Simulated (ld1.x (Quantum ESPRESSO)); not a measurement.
## Scattering properties, TM potential for Fe

iron, norm-conserving Troullier–Martins (Kleinman–Bylander form), made with ld1.x (Quantum ESPRESSO) 7.5 (PBEsol, fully relativistic). Core [Ne] 3s2, reference 3p6 3d6 4s2 4p0. Waves: 4s (bound): rc 1.65 bohr; 3p (bound): rc 1.35 bohr; 3d (bound): rc 1.40 bohr. Local part: the d channel. Core correction: a·sin(br)/r model core inside 0.85 bohr.

Open shells are filled in proportion to 2j + 1 (rel_dist='average').

The phase is arctan(r·u′/u) with u = r·R(r), unwrapped; energies in Ry, scanned from -6 to 5 Ry. A pole is an energy at which the radial function vanishes at the test radius. The pseudo phase is shifted by a multiple of π to meet the all-electron one at the reference energy, and phase errors are pseudo minus all-electron; the curves can meet again beyond the range given. Levels narrower than the energy grid can be missing from the lists of poles.

```tsv
channel	radius (bohr)	reference energy (Ry)	poles, all-electron	poles, pseudo	unbroken range about the reference energy with phases within 0.05 rad	phase error 1 Ry above the reference energy (rad)
s	1.80	-0.39	none	2.86	-5.5 to 0.5	-0.067
p1/2	1.80	-4.48	-4.21	-4.21	below 0.7	+0.002
p3/2	1.80	-4.37	-4.08	-4.08	below 0.8	+0.002
d3/2	1.80	-0.56	0.09	0.11	below 2.4	+0.011
d5/2	1.80	-0.55	0.10	0.11	below 2.4	+0.007
```

Note: ghost state, extra bound levels that the all-electron valence spectrum of the same l lacks: s at -159.4 eV. A true bound ghost makes a file unfit for plane-wave use.

Phases in the d3/2 channel:

| E (Ry) | all-electron | pseudo |
| --- | --- | --- |
| -6.00 | 1.344 | 1.345 |
| -5.48 | 1.333 | 1.335 |
| -4.96 | 1.321 | 1.322 |
| -4.44 | 1.305 | 1.307 |
| -3.92 | 1.286 | 1.288 |
| -3.40 | 1.261 | 1.264 |
| -2.88 | 1.227 | 1.230 |
| -2.36 | 1.176 | 1.180 |
| -1.84 | 1.085 | 1.091 |
| -1.32 | 0.858 | 0.869 |
| -0.80 | -0.189 | -0.159 |
| -0.28 | -1.362 | -1.352 |
| 0.24 | -1.622 | -1.612 |
| 0.76 | -1.736 | -1.722 |
| 1.28 | -1.817 | -1.797 |
| 1.80 | -1.894 | -1.864 |
| 2.32 | -1.983 | -1.935 |
| 2.84 | -2.106 | -2.024 |
| 3.36 | -2.296 | -2.147 |
| 3.88 | -2.628 | -2.336 |
| 4.40 | -3.169 | -2.647 |
| 4.92 | -3.733 | -3.126 |

Timing: the run behind this took 1.9 s on one thread (processor not recorded).
